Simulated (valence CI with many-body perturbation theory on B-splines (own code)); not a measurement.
## Ladder of approximations for Mc¹⁰¹⁺

Calculated by valence CI with perturbative core correlation (CI+MBPT): four valence electrons over a frozen Dirac-Fock core [Ne], a basis of 11 s, 11 p, 9 d, 7 f, 5 g, 2 h, 1 i functions for each j, with the one-electron correlation potential Σ1 (screened to all orders), the two-electron term Σ2, the three-electron term Σ3, Breit, model QED; selected single and double excitations, second order for the rest (own B-spline code, finite nucleus).

The last digits are not significant, and no measured levels were compared; by estimate large intervals hold to a few tenths of a per cent, small ones and those within an open d or f shell to about a per cent. The start configuration was taken from a lighter ion of the sequence.

Each rung adds one term. CI alone is the Dirac-Coulomb CI over the frozen core; QED comes last and gives the full result, which names the levels. Energies are above (3s^2 3p1/2^2) J=0 on the same rung, in eV.

Levels are named by their leading jj configuration (3d3/2^4 stands for four electrons in 3d with j = 3/2), which in mixed levels can hold well under half, so a name can repeat and another be missing. Letters in brackets count levels of one name in rising energy.

```
                         Level  CI alone    + Σ1    + Σ2    + Σ3  + Breit    Full
        (3s^2 3p1/2 3p3/2) J=1    3524.3  3525.1  3525.8  3525.7   3485.5  3484.7
        (3s^2 3p1/2 3p3/2) J=2    3539.1  3540.0  3540.6  3540.5   3498.2  3497.4
        (3s 3p1/2^2 3p3/2) J=2    3855.3  3855.6  3856.0  3856.1   3838.7  3818.2
        (3s 3p1/2^2 3p3/2) J=1    3894.9  3895.3  3895.4  3895.4   3874.1  3856.8
        (3s^2 3p1/2 3d3/2) J=2    3919.7  3920.1  3920.4  3920.2   3878.3  3869.8
        (3s^2 3p1/2 3d3/2) J=1    4012.8  4013.2  4012.5  4012.2   3978.5  3966.8
        (3s 3p1/2^2 3d3/2) J=1    4255.9  4255.8  4255.8  4255.6   4241.9  4213.7
        (3s 3p1/2^2 3d3/2) J=2    4272.6  4272.5  4272.4  4272.2   4256.5  4228.3
        (3s^2 3p1/2 3d5/2) J=2    4578.0  4578.9  4578.9  4578.5   4528.3  4521.3
        (3s^2 3p1/2 3d5/2) J=3    4586.8  4587.7  4587.8  4587.5   4533.7  4526.7
        (3s 3p1/2^2 3d5/2) J=3    4910.8  4911.2  4910.9  4910.6   4883.1  4856.1
        (3s 3p1/2^2 3d5/2) J=2    4937.3  4937.6  4937.4  4937.0   4911.4  4884.4
            (3s^2 3p3/2^2) J=2    7081.4  7083.2  7084.3  7084.2   7004.7  7002.9
            (3s^2 3p3/2^2) J=0    7114.6  7116.4  7117.5  7117.3   7040.5  7038.7
    (3s 3p1/2 3p3/2^2) J=2 [a]    7356.9  7358.1  7359.4  7359.4   7302.7  7281.8
        (3s 3p1/2 3p3/2^2) J=3    7396.4  7397.6  7398.6  7398.6   7337.6  7316.5
        (3s 3p1/2 3p3/2^2) J=0    7404.2  7405.4  7406.6  7406.6   7349.6  7330.5
    (3s 3p1/2 3p3/2^2) J=2 [b]    7433.8  7435.0  7435.8  7435.7   7370.6  7353.5
    (3s 3p1/2 3p3/2^2) J=1 [a]    7437.4  7438.5  7439.3  7439.3   7377.3  7359.3
    (3s 3p1/2 3p3/2^2) J=1 [b]    7460.0  7461.2  7461.6  7461.6   7406.0  7384.4
        (3s^2 3p3/2 3d3/2) J=3    7517.2  7518.4  7518.9  7518.6   7437.2  7427.5
        (3s^2 3p3/2 3d3/2) J=1    7532.9  7534.2  7534.3  7534.0   7461.3  7448.4
        (3s^2 3p3/2 3d3/2) J=0    7532.2  7533.4  7533.6  7533.4   7460.9  7449.1
        (3s^2 3p3/2 3d3/2) J=2    7534.2  7535.5  7535.4  7535.2   7463.9  7449.4
(3s 3p1/2 3p3/2 3d3/2) J=2 [a]    7728.4  7729.1  7730.1  7730.1   7677.3  7647.5
    (3s 3p1/2 3p3/2 3d3/2) J=0    7735.8  7736.5  7737.6  7737.5   7686.0  7656.7
(3s 3p1/2 3p3/2 3d3/2) J=1 [a]    7741.9  7742.6  7743.5  7743.4   7689.1  7660.0
(3s 3p1/2 3p3/2 3d3/2) J=3 [a]    7756.2  7756.9  7757.8  7757.7   7698.9  7669.9
         (3p1/2^2 3p3/2^2) J=2    7777.8  7778.5  7778.9  7778.8   7734.9  7699.6
    (3s 3p1/2 3p3/2 3d3/2) J=4    7791.2  7791.9  7792.7  7792.5   7729.5  7700.4
(3s 3p1/2 3p3/2 3d3/2) J=2 [b]    7810.5  7811.2  7811.7  7811.5   7751.1  7723.8
```

Q: How does the ionisation energy move along the ladder, and which term matters most?

A: CI alone 20934, + Σ1 20936, + Σ2 20937, + Σ3 20936, + Breit 20874, + QED 20866 eV. The largest step is Breit, -62 eV.

The calculation behind this took 3.2 min (wall time) on one thread of Arm Neoverse V2. The host was shared with other jobs, which can slow a run.
